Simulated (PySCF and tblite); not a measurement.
Values are calculated unless marked as measured or tabulated.
Dynamics report: rearrangement

System: C8H8O, numbered as in [CH:1]1=[CH:2][C@H:3]2[C@H:4]3[CH:5]=[CH:6][C@@H:7]1[O:8][C@@H:9]23.

Motion: Cope rearrangement (breaking C3–C4, making C1–C6). Level: CAM-B3LYP/pcSseg-1 + D3(BJ) on PBE0-D3(BJ)/def2-SVP stationary points, with GFN2-xTB thermal terms. Rates follow Eyring's equation with the number of equivalent paths and no tunnelling. Shieldings: GIAO at the same DFT level; methyl-like tops are averaged, other torsions stay as in the two minima; line shapes leave out couplings. (PySCF 2.14 with density fitting, tblite 0.8.)

| point | symmetry | E(GFN2) kcal/mol | E(DFT) kcal/mol | ZPE change kcal/mol | lowest mode cm⁻¹ | dipole D |
| --- | --- | --- | --- | --- | --- | --- |
| start | Cs | 0.0 | 0.0 | 0.00 | 245 | 1.38 |
| saddle | C2v | 11.4 | 11.4 | -1.21 | 504i | 1.46 |
| end | Cs | 0.0 | 0.0 | 0.00 | 245 | 1.38 |

```json
{
 "Electronic barrier": "11.4 kcal/mol",
 "Barrier with zero-point energy": "10.2 kcal/mol",
 "ΔH‡ (298 K)": "10.1 kcal/mol",
 "ΔS‡ (298 K, symmetry apart)": "-1.1 cal/(mol K)",
 "Paths": "1 equivalent path",
 "End point": "the same structure with atoms interchanged, or its mirror image",
 "Mean lifetime of the start against this motion at 298 K": "6.7 µs",
 "Cost": "4.7 min on 1 thread of Arm Neoverse V1, shared host (rough), peak memory 1 GiB, launched as `OMP_NUM_THREADS=1 python ens_run.py task.json out`"
}
```

```
T/K  ΔG‡ kcal/mol    k s⁻¹
150          10.3   0.0035
200          10.3       23
250          10.3     4720
298          10.4  1.5×10⁵
350          10.5  2.2×10⁶
400          10.5  1.5×10⁷
500          10.7  2.2×10⁸
```

ΔG and ΔG‡ leave out symmetry numbers and mirror images; rates count paths: 1 out.

Sites that the motion interchanges:

```
nucleus              site    ppm          scale
    ¹³C            C1, C6  135.7  δ against TMS
    ¹³C            C3, C4   21.0  δ against TMS
     ¹H  H on C1, H on C6   6.05  δ against TMS
     ¹H  H on C3, H on C4   1.81  δ against TMS
     ¹H           H on C7   3.87  δ against TMS
     ¹H           H on C9   4.15  δ against TMS
```

```tsv
nucleus	sites	¹H MHz	spread Hz	coalescence K	k there s⁻¹
¹³C	C1, C6 / C3, C4	80	2308	251	5140
¹³C	C1, C6 / C3, C4	90	2596	252	5790
¹³C	C1, C6 / C3, C4	250	7211	265	1.6×10⁴
¹H	H on C1, H on C6 / H on C3, H on C4	80	340	230	756
¹H	H on C1, H on C6 / H on C3, H on C4	90	382	231	853
¹H	H on C1, H on C6 / H on C3, H on C4	250	1061	242	2360
¹H	H on C7 / H on C9	80	22	206	49
¹H	H on C7 / H on C9	90	25	207	55
¹H	H on C7 / H on C9	250	70	215	155
```
